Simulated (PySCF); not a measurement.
trans-dichloroethylene (C$_{2}$H$_{2}$Cl$_{2}$), singlet, at a GFN2-xTB geometry, with bond 6-3 at 2.0 times its length. Base run: BLYP/6-31G* run with PySCF.

The PySCF input:
```python
from pyscf import gto, scf, dft

mol = gto.Mole()
mol.atom = '''
    Cl    2.103286    0.360991    0.018303
    C     0.552264   -0.364825   -0.001240
    C    -0.552264    0.364825    0.001240
    Cl   -2.103286   -0.360991   -0.018303
    H     0.558290   -1.443262   -0.015389
    H    -0.564317    2.521699    0.029537
'''
mol.basis = '6-31g*'
mol.charge = 0
mol.spin = 0
mol.verbose = 4
mol.build()

mf = dft.RKS(mol)
mf.xc = 'blyp'
mf.kernel()
mf.analyze()
```

The base run was repeated with changes; each row names its change, and settings that it needs were set with it.

```
change                                       ΔE vs base (mEh)  SCF cycles        outcome
-------------------------------------------  ----------------  ----------  -------------
base                                                    0.000          12      converged
conv_tol_grad = 1e-7                                    0.000          15      converged
diis_space = 12                                         0.000          12      converged
conv_tol = 1e-6                                         0.001          10      converged
diis = off (with mf.max_cycle = 100)                        -         100  not converged
conv_tol = 1e-4                                         0.025           8      converged
level_shift = 0.5 (with mf.max_cycle = 100)             0.000          32      converged
level_shift = 1.0 (with mf.max_cycle = 100)             0.000          54      converged
damp = 0.5; diis_start_cycle = 5                        0.000          18      converged
diis_space = 20                                         0.000          12      converged
diis_space = 4                                          0.000          19      converged
solver = newton                                         0.000           -      converged
DIIS = ADIIS                                            0.000          24      converged
```
